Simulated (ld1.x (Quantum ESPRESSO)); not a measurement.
**Transferability test, TM potential for Sn (Z = 50)**

ld1.x (Quantum ESPRESSO) 7.5 input, shortened:

```
&input
   title='Sn', zed=50., rel=1, dft='PBE', iswitch=3,
   config='[Kr] 4d10 5s2 5p2'
 /
 &inputp
   pseudotype=2, tm=.true., lloc=2,
   nlcc=.true., rcore=0.90
 /
3
4S  1  0   2.00   0.00  0.95  0.95  0.0
4P  2  1   6.00   0.00  1.25  1.25  0.0
4D  3  2  10.00   0.00  1.55  1.55  0.0
 &test
   configts(1)='4s2 4p6 4d10 5s2 5p2'
 /
```

Occupied shells without a wave of their own: 5p, 5s. They enter only through the test configuration that unscreens the potential, and ld1.x also counts them in the model core charge.

Energies are relative to the spin-unpolarised reference configuration 4s2 4p6 4d10 5s2 5p2; without spin polarisation the order of configurations can differ from experiment.

ld1.x takes every shell without a wave as core, so the model core holds the 5p, 5s electrons as well and exchange and correlation see them twice. This cancels in the reference configuration, but the file is broken for other ones, and its errors say nothing about a proper core correction.

```tsv
valence configuration	charge	ΔE all-electron (eV)	error AE − PS (meV)
4s2 4p6 4d10 5s2 5p1	+1	6.875	-153
4s2 4p6 4d10 5s2 5p0	+2	20.827	-633
4s2 4p6 4d10 5s1 5p0	+3	51.798	-1409
4s2 4p6 4d10 5s0 5p0	+4	92.924	-2507
4s2 4p6 4d10 5s2 5p2.3	-0.3	-0.849	-3.6
4s2 4p6 4d10 5s2 5p1.5	+0.5	2.616	-42
4s2 4p6 4d9 5s2 5p2	+1	32.691	-20
```

Timing: the calculation behind this needed 2.1 s of wall time on one thread (processor not recorded).
